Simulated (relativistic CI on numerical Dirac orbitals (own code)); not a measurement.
Level scheme of Bh63+

Method of calculation: Dirac-Coulomb-Breit CI, orbitals from a KLI potential per configuration, a model potential for QED, unscaled Slater integrals (own radial code, finite nucleus).

Configurations in the expansion (outside the closed core [Ar] 3d10): 4s2 4p6 4d8, 4s2 4p6 4d7 4f, 4s2 4p5 4d9, 4s2 4p5 4d8 4f, 4s 4p6 4d9, 4s 4p6 4d8 4f, 4s2 4p6 4d7 5s, 4s2 4p6 4d6 4f 5s, 4s2 4p6 4d7 5p, 4s2 4p5 4d8 5s, 4s2 4p6 4d7 5f, 4s2 4p6 4d6 5s 5p, 4p6 4d9 4f, 4s2 4p6 4d7 6p, 4s 4p6 4d8 5p, 4p6 4d9 5p, 4p6 4d10, 4p5 4d10 4f, 4p6 4d9 5s, 4p5 4d10 5s, 4p5 4d9 4f 5s. Double excitations out of closed p, d and f shells are left out; levels of such configurations are missing from the list, as are those of other unlisted configurations, and high levels can miss mixing partners.

The lowest level is 4s2 4p6 4d8 3F_4, with 83 % of that term; Hund's rules for 4s2 4p6 4d8 give 3F with J = 4, in agreement.

| No. | Configuration | Term | J | E (eV) | % | Next component (%) | Landé g |
| --- | --- | --- | --- | --- | --- | --- | --- |
| 1 | 4s2 4p6 4d8 | 3F | 4 | 0.000 | 83 | 17 1G | 1.197 |
| 2 | 4s2 4p6 4d8 | 1D | 2 | 6.238 | 48 | 44 3P | 1.182 |
| 3 | 4s2 4p6 4d8 | 1S | 0 | 21.577 | 55 | 45 3P |  |
| 4 | 4s2 4p6 4d8 | 3F | 3 | 119.208 | 100 |  | 1.072 |
| 5 | 4s2 4p6 4d8 | 3P | 2 | 125.926 | 51 | 28 3F | 1.150 |
| 6 | 4s2 4p6 4d8 | 3P | 1 | 129.037 | 100 |  | 1.491 |
| 7 | 4s2 4p6 4d8 | 1G | 4 | 129.095 | 83 | 17 3F | 1.031 |
| 8 | 4s2 4p6 4d8 | 3F | 2 | 243.635 | 64 | 30 1D | 0.801 |
| 9 | 4s2 4p6 4d8 | 3P | 0 | 260.764 | 55 | 45 1S |  |
| 10 | 4d7(2G) 4f | 3G° | 4 | 350.423 | 29 | 15 5F° | 1.114 |
| 11 | 4d7(4F) 4f | 5G° | 5 | 353.317 | 24 | 22 3H° | 1.139 |
| 12 | 4d7(2G) 4f | 3F° | 3 | 354.741 | 22 | 18 5D° | 1.227 |
| 13 | 4d7(2G) 4f | 3P° | 2 | 355.116 | 26 | 23 5P° | 1.515 |
| 14 | 4d7(2D) 4f | 3F° | 2 | 356.808 | 45 | 24 3D° | 0.901 |
| 15 | 4d7(4F) 4f | 3H° | 6 | 356.827 | 26 | 22 3I° | 1.102 |
| 16 | 4d7(4F) 4f | 3I° | 7 | 357.346 | 34 | 21 3K° | 1.075 |
| 17 | 4d7(2P) 4f | 3D° | 1 | 359.680 | 61 | 12 5D° | 0.709 |
| 18 | 4d7(2P) 4f | 3G° | 4 | 361.422 | 30 | 22 1G° | 1.035 |
| 19 | 4d7(2D) 4f | 3G° | 3 | 363.871 | 31 | 29 3F° | 0.992 |
| 20 | 4d7(2D) 4f | 3P° | 0 | 367.343 | 63 | 29 5D° |  |
| 21 | 4d7(2D) 4f | 3F° | 3 | 372.136 | 33 | 18 3G° | 1.039 |
| 22 | 4d7(2D) 4f | 3H° | 5 | 372.857 | 27 | 22 1H° | 1.039 |
| 23 | 4d7(2D) 4f | 3P° | 1 | 374.654 | 33 | 30 3D° | 1.002 |
| 24 | 4d7(2D) 4f | 3G° | 4 | 376.101 | 28 | 22 3H° | 1.027 |
| 25 | 4d7(2D) 4f | 3D° | 2 | 376.198 | 30 | 25 3F° | 1.000 |
| 26 | 4d7(2G) 4f | 3H° | 6 | 389.741 | 46 | 30 5G° | 1.170 |
| 27 | 4d7(4F) 4f | 5I° | 8 | 391.142 | 52 | 41 3K° | 1.170 |
| 28 | 4d7(4F) 4f | 3D° | 2 | 393.867 | 33 | 24 1D° | 1.164 |
| 29 | 4d7(2G) 4f | 3I° | 7 | 394.151 | 44 | 41 5H° | 1.170 |
| 30 | 4d7(2G) 4f | 3D° | 3 | 396.212 | 31 | 20 3F° | 1.189 |
| 31 | 4d7(2P) 4f | 3G° | 5 | 399.383 | 51 | 16 3H° | 1.159 |
| 32 | 4d7(2P) 4f | 3F° | 4 | 402.373 | 42 | 18 1G° | 1.154 |
| 33 | 4s2 4p6 4d7 4f | 3D° | 2 | 407.446 | 24 | 19 1D° | 1.134 |
| 34 | 4d7(2D) 4f | 3H° | 6 | 407.966 | 52 | 25 5G° | 1.166 |
| 35 | 4d7(2D) 4f | 3F° | 4 | 408.928 | 39 | 16 1G° | 1.163 |
| 36 | 4d7(2G) 4f | 3F° | 4 | 413.889 | 29 | 20 5D° | 1.172 |
| 37 | 4d7(2D) 4f | 3P° | 2 | 414.277 | 28 | 23 1D° | 1.156 |
| 38 | 4d7(4F) 4f | 3P° | 1 | 415.927 | 33 | 23 3D° | 1.287 |
| 39 | 4d7(2D) 4f | 3G° | 5 | 417.882 | 42 | 22 5F° | 1.157 |
| 40 | 4d7(2D) 4f | 3D° | 3 | 419.276 | 38 | 19 3F° | 1.162 |
| 41 | 4d7(2D) 4f | 3G° | 5 | 419.668 | 29 | 18 3H° | 1.129 |
| 42 | 4d7(2D) 4f | 3F° | 3 | 425.452 | 24 | 21 3G° | 1.078 |
| 43 | 4d7(2D) 4f | 3D° | 1 | 434.254 | 32 | 27 3P° | 1.006 |
| 44 | 4s2 4p5 4d9 | 3F° | 4 | 438.594 | 76 | 8 4s2 4p6 4d7 4f 3F° | 1.225 |
| 45 | 4s2 4p5 4d9 | 1D° | 2 | 443.337 | 31 | 25 3P° | 1.166 |

Energies count from the lowest computed level; ° marks odd parity. Percentages are summed over parent terms; the parents shown are those of the largest component, closed shells are left out there.

The mean weight of the leading LS term, summed over parents, in these 45 levels is 43 %, and that of the leading jj configuration (from the same eigenvectors) 95 %, so jj coupling describes them better and the LS labels are nominal.

At this charge energies of transitions that change n are usually good to better than 1 %, and those within a shell (Δn = 0) to a few per cent.

LS names give the leading component of a level, which can be under half, so a name can repeat, a term be missing and a line seem to break the LS rules.

Timing: the calculation behind this took 2.1 s on one thread of Intel Xeon 6975P-C (Granite Rapids). The host was shared with other jobs.
